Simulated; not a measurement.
Reaction (ligand exchange at the In–C bond): `C=[C]([SiH3])[InH][Cl]` + CH₃OH → `C[O][InH][Cl]` + `C=C[SiH3]`

Program: an electronic-structure code. Geometries: PBE0-D4/def2-TZVP. ΔE: electronic, gas phase. CCSD(T)/CBS adds triple-zeta CCSD(T) − MP2 to the extrapolated MP2 energy (def2 sets, frozen cores). This one scheme is used for every species. DFT in def2-TZVPP. def2 core potentials past Kr. For In outer-core shells are correlated without core-valence functions, which leaves a few kJ/mol of doubt a bond. Each species was taken in one conformer, which may not be the lowest.

```
                 species  revPBE energy (Eh)
`C=[C]([SiH3])[InH][Cl]`         -1019.58964
                   CH₃OH          -115.73606
         `C[O][InH][Cl]`          -766.10549
             `C=C[SiH3]`          -369.23369
```

**Question.** Work out ΔE.

**Answer.** ΔE = (-766.10549) + (-369.23369) − (-1019.58964) − (-115.73606) = -0.01348 Eh = -35.4 kJ/mol. CCSD(T)/CBS gives -30.1 kJ/mol.

Largest T1 diagnostic among the species: 0.016.

Leaving LDA and LC-ωPBE aside and taking each functional with its dispersion term where it has one, the values, not all of them listed here, spread over 14.7 kJ/mol, from B97M-V to HSE06-D4. LDA lies +5.0 kJ/mol from PBE without D4. In def2-TZVPP, CCSD(T) changes the Hartree–Fock value by +11.5 kJ/mol (the triples alone add +0.9 kJ/mol) and MP2 changes it by +16.4 kJ/mol.

Wall times of runs on species here (6 to 11 atoms): PBE0-D4/def2-TZVPP single point (4 runs), 1.2 to 4 s each; PBE0-D4/def2-TZVP vibrational analysis (4 runs), 29 s to 2.7 min each. They ran on 2 to 4 threads of AMD EPYC 9R45 (where recorded). Some hosts were shared, so the times are rough. The program was a development build.
